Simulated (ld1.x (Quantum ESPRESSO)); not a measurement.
Values are calculated unless marked as measured or tabulated.
Hardness and transferability of assorted potentials

Generated with ld1.x 7.5 (TM, RRKJ, ultrasoft, PAW), atompaw 4.2 or ONCVPSP 4.0.1. The cutoff is in Ry: for ld1.x and atompaw files where the sum of valence levels is converged to 10 mRy in a Bessel basis, for ONCV files where the hardest occupied wave has 1 mHa per electron of residual kinetic energy. The error is the largest all-electron minus pseudo excitation energy over each file’s own test configurations (ionisations up to +4, promotions, holes and added fractions of an electron), all of which were solved. The labels leave out finer settings (local radius, basis sizes, second energies), which also bear on the numbers. Spin-polarised tests are not counted. The rows are a selection from randomly drawn settings: files with unsolved tests, undetermined cutoffs or missed reference levels are left out.

A true bound ghost makes a file unfit for plane-wave use even where its test errors are small: the radial tests pick states by their node count and pass the ghost by.

```csv
element,potential,cutoff (Ry),largest error (meV),bound ghosts
Be,"TM, BP86, non-relativistic, rc 1.30/4.00/3.85 (spd), local s, core correction yes, reference 2s1.5 2p0",15,-103,none
O,"RRKJ, PBE, scalar-relativistic, rc 0.60/1.25/0.95 (spd), local s, core correction no, reference 2s2 2p3.5",200,+436,none
Cu,"PAW, PBEsol, non-relativistic, rc 1.90/1.25/1.60 (spd), local smoothed, core correction yes, reference 3p6 3d10 4s0.75 4p0",60,-22,s
Tc,"RRKJ, LDA (PZ), fully relativistic, rc 2.06/1.44/1.20 (spd), local s, core correction yes, reference 4p6 4d5 5s2 5p0",80,-351,none
Hf,"TM, PBEsol, scalar-relativistic, rc 2.65/3.10/2.00 (spd), local s, core correction yes, reference 5d1 6s0 6p0",21,-560,none
W,"TM semilocal, LDA (PZ), scalar-relativistic, rc 1.15/1.50/1.70 (spd), local s, core correction yes, reference 5s2 5p6 5d3 6s0 6p0",110,+289,none
Tl,"ultrasoft, PBE, fully relativistic, rc 2.05/2.55 (sp), local smoothed, core correction no, reference 6s1 6p0",8,+783,none
```

(1) Fill in the row for Mg: PAW, PBE, scalar-relativistic, rc 2.75/1.10 (sp), local smoothed, core correction yes, reference 2p6 3s1.5 3p0.

(2) Fill in the row for Po: TM, BLYP, fully relativistic, rc 1.30/1.90/1.25 (spd), local smoothed, core correction yes, reference 5d10 6s2 6p2.

## Answers

(1) cutoff 70 Ry, largest error +94 meV, bound ghosts: none.

(2) cutoff 140 Ry, largest error -198 meV, bound ghosts: none.

Cost: 9 timed runs behind this needed 1.3 to 5.1 s of wall time each (median 3.1 s), on one thread (processor not recorded).
